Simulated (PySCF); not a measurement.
## Relativistic terms along the 4-electron series

Hartree-Fock calculated with PySCF 2.14 for the closed shells 1s1/2, 2s1/2, each ion in its own even-tempered s, p basis with a Gaussian nucleus. DC is four-component Dirac-Coulomb; Gaunt and Breit enter at first order (for levels, after relaxing the spinors in their mean field); X2C-1e keeps the bare 1/r₁₂; QED is absent.

Interval 2p3/2 − 2p1/2 (empty levels) in eV:

```tsv
ion	bare X2C-1e	screened X2C-1e	DC	DC+Breit	bare/DC+Breit	screened/DC+Breit
O⁴⁺	0.07173	0.05379	0.05484	0.04784	1.500	1.124
Ca¹⁶⁺	5.321	4.786	4.846	4.636	1.148	1.032
Ga²⁷⁺	35.27	32.96	33.26	32.35	1.090	1.019
Tc³⁹⁺	142.5	135.7	136.7	134.0	1.064	1.013
Xe⁵⁰⁺	379.2	364.4	366.9	361.1	1.050	1.009
Tb⁶¹⁺	852.4	824.0	829.5	818.2	1.042	1.007
Os⁷²⁺	1718	1667	1679	1659	1.036	1.005
Ra⁸⁴⁺	3404	3312	3337	3301	1.031	1.003
Lr⁹⁹⁺	7462	7270	7336	7263	1.027	1.001
```

The bare one-electron operator overshoots most at low Z (ratio 1.50 for O⁴⁺, 1.03 for Lr⁹⁹⁺), because the two-electron spin-orbit terms, set mainly by the inner electrons, fall against the nuclear term as σ/Z; here (ratio − 1) × Z is 4.0 for the first ion and 2.8 for the last. From Z = 20 to 103 the DC+Breit interval grows as Z to the power 4.49.

Run times: 9 timed runs behind this needed 24 s to 1.8 min of wall time each (median 41 s), on one thread of various AMD EPYC, Arm Neoverse and Intel Xeon processors. The hosts were shared with other jobs, which can slow a run.
